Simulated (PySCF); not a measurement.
Input for PySCF:
```python
from pyscf import gto, scf, mp

mol = gto.Mole()
mol.atom = '''
    C    -1.286328    0.059186    0.015179
    C     0.000599    0.009603    0.008092
    C     1.285729   -0.068790   -0.023272
'''
mol.basis = 'def2-svp'
mol.charge = 0
mol.spin = 0
mol.verbose = 4
mol.build()

mf = scf.RHF(mol)
mf.kernel()

pt = mp.MP2(mf)
pt.kernel()
print('E(MP2) = %.10f' % pt.e_tot)
```

Problem. Predict the MP2 correlation energy from PySCF with MP2/def2-SVP.

Solution. -0.3370 Eh

Problem. Give the SCF-reference Mulliken (on the basis functions themselves) charges in atom order at the level MP2/def2-SVP.

Solution. C1 0.16, C2 -0.31, C3 0.16

Problem. Estimate the SCF-reference dipole moment that MP2/def2-SVP returns for this input.

Solution. 0.01 D

Problem. Predict the total energy from MP2/def2-SVP.

Solution. -113.5959 Eh

Problem. Predict the SCF-reference HOMO-LUMO gap from MP2/def2-SVP.

Solution. 12.45 eV

Problem. Predict the SCF-reference HOMO energy from MP2/def2-SVP.

Solution. -12.91 eV
